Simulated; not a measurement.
The numbers below are computed, except where a source is named.
Polarisability of the mendelevium ion Md+, [Rn] 5f13 7s1, at imaginary frequency. Level of theory: scalar-relativistic Kohn-Sham, LDA (Slater exchange, Perdew-Wang correlation), spin-polarised, spherical densities, finite nucleus; open shells are filled with parallel spins first (spin-orbit coupling, left out, can overturn this in heavy ions); Fermi nuclear charge, rms radius 5.89 fm (estimated from 0.836 A^(1/3) + 0.57 fm) (a radial shooting solver on a logarithmic mesh with Libxc functionals). Response by self-consistent Sternheimer equations with the Hartree and adiabatic LDA kernel, the relativistic mass of each level held fixed and spin-orbit coupling left out.

w (hartree)  alpha1(iw) (bohr^3)
0.00266                    43.34
0.0143                     43.13
0.0360                     41.98
0.0697                     38.73
0.118                      32.69
0.186                      25.00
0.280                      17.89
0.413                      12.57
0.605                      8.936
0.892                      6.355
1.35                       4.330
2.12                       2.673
3.59                       1.396
6.94                      0.5451
17.5                      0.1221

Static values: alpha1 = 43.35 bohr^3 (6.423 angstrom^3; uncoupled 69.91). C6 = 363.4, triple-dipole C9 = 10290 atomic units. One-pole (London) frequency 4 C6 / (3 alpha1^2) = 0.258 hartree, against 0.378 for minus the highest occupied eigenvalue.

The run behind this needed 4.1 s on one thread (processor not recorded).
